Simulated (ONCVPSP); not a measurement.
**Building the ONCV potential for Ra (PBEsol, scalar-relativistic).**

ONCVPSP 4.0.1 input, shortened (lines: element, Z, core and valence counts, functional; n l f; lmax; l rc ep ncon nbas qcut; lloc lpopt rc5 dvloc0; l nproj debl; icmod fcfact rcfact), PBEsol, scalar-relativistic:

```
  Ra 88.00   13    3  -116133      upf
    1    0    2.00
    2    0    2.00
    2    1    6.00
    3    0    2.00
    3    1    6.00
    3    2   10.00
    4    0    2.00
    4    1    6.00
    4    2   10.00
    4    3   14.00
    5    0    2.00
    5    1    6.00
    5    2   10.00
    6    0    2.00
    6    1    6.00
    7    0    1.50
    2
    0    3.00    0.00    4    8    3.70
    1    3.50    0.00    3    7    3.20
    2    3.75    0.18    5    9    2.60
    4    5    2.90    0.00
    0    2    2.50
    1    2    2.30
    2    2    1.70
    2    0.25    0.65
```

In the d channel the program set the typed energies aside and used 0.050, 1.750 Ha.

Calculated quality:

* Cutoffs needed: 4.5 Ha and 6.2 Ha (the cutoffs (Ha) at which the residual kinetic energy of the hardest occupied pseudo-wave falls to 1 and 0.1 mHa per electron)
* Ghost test: no bound ghost flagged; no localised positive-energy state flagged
* Largest excitation error: -275 meV (all-electron minus pseudo) for 6s1 6p6 7s2, out of 4 test configurations
* rms error of d²Exc/dni dnj: 5.99 mHa without and 0.79 mHa with the model core

Generation and tests took about 7.7 s on one core of a shared server CPU.
